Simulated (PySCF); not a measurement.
## Telling isomers of C$_{9}$H$_{9}$N apart by NMR

[PySCF: PBE0/pcSseg-1 with gauge-including orbitals; geometry: GFN2-xTB; relativity neglected; single conformer; one averaged value for each set of equivalent atoms; in vacuum]

δ = σ(ref) − σ, references computed at the same level: $^{1}$H and $^{13}$C against TMS. Where no couplings were computed, multiplicities follow the n + 1 count of equivalent neighbours, and m marks all less simple cases (inequivalent or close neighbours, rings, F or P nearby). Shifts are as computed. Against solution values, carbons near 30 ppm lie about +3 ppm off and those near 130 ppm about +5 ppm. Of 1211 compounds with measured shifts, 218 miss one by over three times the rms of a fit or turn the order of signals round; such compounds aren't used in these exercises. OH and NH positions are gas-phase values without hydrogen bonding to other molecules.

(1) Tabulate the signals of `CC1=C(C#N)C=CC12CC2`, `Cn1ccc2ccccc21`, `C=N[C@]12C=C[C@@H]3[C@H](C=C1)[C@@H]32`, `Cc1ccc2cc[nH]c2c1` and their relative energies.

(2) What is the quickest way to tell CC1=C(C#N)C=CC12CC2 from Cn1ccc2ccccc21?

(3) What is the quickest way to tell C=N[C@]12C=C[C@@H]3[C@H](C=C1)[C@@H]32 from Cc1ccc2cc[nH]c2c1?

(4) What is the quickest way to tell Cn1ccc2ccccc21 from Cc1ccc2cc[nH]c2c1?

## Answers

(1) 
| SMILES | carbon types | δC | δH | E rel. (kcal/mol) |
| --- | --- | --- | --- | --- |
| CC1=C(C#N)C=CC12CC2 | 4×C 2×CH 2×CH2 1×CH3 | 171.2, 146.0, 137.4, 121.1, 117.1, 43.7, 20.0, 13.8 | 6.78 (d, 1H), 6.24 (d, 1H), 2.09 (s, 3H), 1.72 (m, 2H), 1.42 (m, 2H) | 50.1 |
| Cn1ccc2ccccc21 | 2×C 6×CH 1×CH3 | 140.2, 134.7, 132.5, 126.3, 126.2, 124.8, 112.5, 106.5, 34.5 | 7.99 (d, 1H), 7.53 (m, 1H), 7.46 (m, 1H), 7.46 (m, 1H), 6.92 (m, 1H), 6.71 (m, 1H), 3.90 (s, 3H) | 4.4 |
| C=N[C@]12C=C[C@@H]3[C@H](C=C1)[C@@H]32 | 1×C 7×CH 1×CH2 | 150.5, 143.2, 121.2, 91.8, 49.0, 46.7 | 7.54 (m, 1H), 7.38 (m, 1H), 6.46 (d, 2H), 4.99 (m, 2H), 3.25 (m, 2H), 3.25 (m, 1H) | 78.9 |
| Cc1ccc2cc[nH]c2c1 | 3×C 5×CH 1×CH3 | 139.7, 136.5, 130.6, 126.4, 126.0, 126.0, 113.9, 107.9, 24.7 | 7.93 (d, 1H), 7.49 (br s, 1H), 7.32 (s, 1H), 7.30 (d, 1H), 7.07 (m, 1H), 6.75 (m, 1H), 2.61 (s, 3H) | 0.0 |

Energies are electronic energies at PBE0/pcSseg-1 on these geometries, without zero-point or thermal terms, each for the one conformer computed, which needn't be the lowest.

(2) Count the carbon signals: 8 against 9. The first has a three-membered-ring carbon (C) at 43.7 ppm, the second an aromatic CH at 106.5 ppm. Their most deshielded carbons lie at 171.2 and 140.2 ppm. In the proton spectra the most deshielded non-exchanging signals are 6.78 (d, 1H) and 7.99 (d, 1H).

(3) Count the carbon signals: 6 against 9. The first has a C=N carbon (CH2) at 150.5 ppm, the second a methyl carbon on an aromatic ring (CH3) at 24.7 ppm. Their most deshielded carbons lie at 150.5 and 139.7 ppm.

(4) Both give the same number of carbon signals, but DEPT or the intensities differ. The first has a methyl carbon bonded to N (CH3) at 34.5 ppm, the second a methyl carbon on an aromatic ring (CH3) at 24.7 ppm. Their most deshielded carbons lie at 140.2 and 139.7 ppm.

Cost: 4 timed runs behind this (PBE0/pcSseg-1 NMR shielding; inputs of 19 atoms) took 28 to 68 s of wall time each, on one thread of Arm Neoverse V2 (where recorded). Some hosts were shared with other jobs, which can slow a run.
